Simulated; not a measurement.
## Strength of the Al–O bond: CH5AlO3 → CH4AlO2 + OH

Species: CH5AlO3 `C[O][Al]([OH])[OH]`, singlet; CH4AlO2 `C[O][Al][OH]`, doublet; OH, doublet. 

Shapes, held fixed at every level: PBE0-D4/def2-TZVP. Flexible molecules stand in one conformer, not always the lowest. Programs: an electronic-structure code. The zero-point and thermal change to 298 K, harmonic and unscaled (PBE0-D4/def2-TZVP), is -11.6 kJ/mol.

```
               level                    kind  ΔH(298 K) (kJ/mol)  less CCSD(T)/CBS estimate core time (sum over the molecules)
 B3LYP-D4/def2-TZVPP           global hybrid              +522.3                      -27.2                               23 s
 BHLYP-D4/def2-TZVPP           global hybrid              +513.7                      -35.8                               17 s
  wB97M-V/def2-TZVPP  range-separated hybrid              +547.0                       -2.5                               58 s
   B2PLYP/def2-TZVPP           double hybrid              +532.2                      -17.3                               29 s
    CCSD(T)/def2-SVP   coupled cluster or CI              +516.4                      -33.1                               25 s
  CCSD(T)/def2-TZVPP   coupled cluster or CI              +534.9                      -14.6                             11 min
CCSD(T)/CBS estimate   coupled cluster or CI              +549.5                        0.0                             13 min
```

The highest level, CCSD(T)/CBS estimate, gives ΔH(298 K) = +549.5 kJ/mol; the levels span +513.7 to +549.5. The column of differences is taken from that level and isn't an error. No measured value is set beside it here. Open shells run unrestricted unless RO is named. The CBS estimate extrapolates MP2 from def2-TZVPP and def2-QZVPP and adds CCSD(T) − MP2 in the triple-zeta set, cores frozen. Core time is wall time times threads, on shared x86 and Arm servers, and rough.

Run times: 21 of the runs behind this (inputs of 2 to 10 atoms) took 0.36 s to 2 min of wall time each (median 2.6 s), on 2 to 4 threads of AMD EPYC 7R13 or Arm Neoverse V1 (where recorded). Of these: BHLYP-D4/def2-TZVPP single point (3 runs), 0.45 to 2.6 s each; CCSD(T)/def2-SVP single point (3 runs), 0.45 to 3.9 s each; wB97M-V/def2-TZVPP single point (3 runs), 1.1 to 10 s each; CCSD(T)/def2-TZVPP single point (3 runs), 1.1 s to 2 min each. Each time covers all that its run computed. Some hosts were shared with other jobs. The program was a development build.
